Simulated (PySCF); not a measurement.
# Telling isomers of C7H11ClO apart by NMR

In vacuum, one computed conformer, rapidly exchanging positions averaged, relativity neglected. GFN2-xTB geometry; NMR shieldings at PBE0/pcSseg-1/GIAO; PySCF 2.14.0 with density-fitted response routines.

References, each an isolated molecule treated in the same way: $^{1}$H (σref 31.72), $^{13}$C (σref 186.93) vs TMS. Where no couplings were computed, multiplicities follow the n + 1 count of equivalent neighbours, and m marks all less simple cases (inequivalent or close neighbours, rings, F or P nearby). Shifts are as computed. Against solution values, carbons near 30 ppm lie about +3 ppm off and those near 130 ppm about +5 ppm; carbons on Cl a further +6 ppm. Of 1211 compounds with measured shifts, 218 miss one by over three times the rms of a fit or turn the order of signals round; such compounds aren't used in these exercises. Carbons bonded to Cl come out too deshielded.

(1) Tabulate the signals of `C=C(C(=O)Cl)C(C)(C)C`, `O=C(Cl)C1CCCCC1` and their relative energies.

(2) What is the quickest way to tell C=C(C(=O)Cl)C(C)(C)C from O=C(Cl)C1CCCCC1?

## Answers

(1) 
```tsv
SMILES	carbon types	δC	δH	E rel. (kcal/mol)
C=C(C(=O)Cl)C(C)(C)C	3×C 1×CH2 3×CH3	179.9, 165.1, 137.3, 39.6, 30.3	6.78 (br s, 1H), 6.27 (br s, 1H), 1.25 (s, 9H)	24.1
O=C(Cl)C1CCCCC1	1×C 1×CH 5×CH2	187.9, 53.7, 32.8, 30.2, 26.0	2.89 (m, 1H), 2.43 (m, 2H), 1.78 (m, 1H), 1.56 (m, 2H), 1.56 (m, 2H), 1.43 (m, 2H), 1.14 (m, 1H)	0.0
```

Energies are electronic energies at PBE0/pcSseg-1 on these geometries, without zero-point or thermal terms, each for the one conformer computed, which needn't be the lowest.

(2) Both give the same number of carbon signals, but DEPT or the intensities differ. The first has a β carbon of a C=C–C=O unit (CH2) at 137.3 ppm, the second an sp3 CH α to a carbonyl at 53.7 ppm. Their most deshielded carbons lie at 179.9 and 187.9 ppm. In the proton spectra the most deshielded non-exchanging signals are 6.78 (br s, 1H) and 2.89 (m, 1H).

Run times: of two timed runs behind this (PBE0/pcSseg-1 NMR shielding; inputs of 20 atoms), the shorter took 36 s of wall time and the longer 2.8 min, on one thread of Arm Neoverse V2 (where recorded). Some hosts were shared with other jobs.
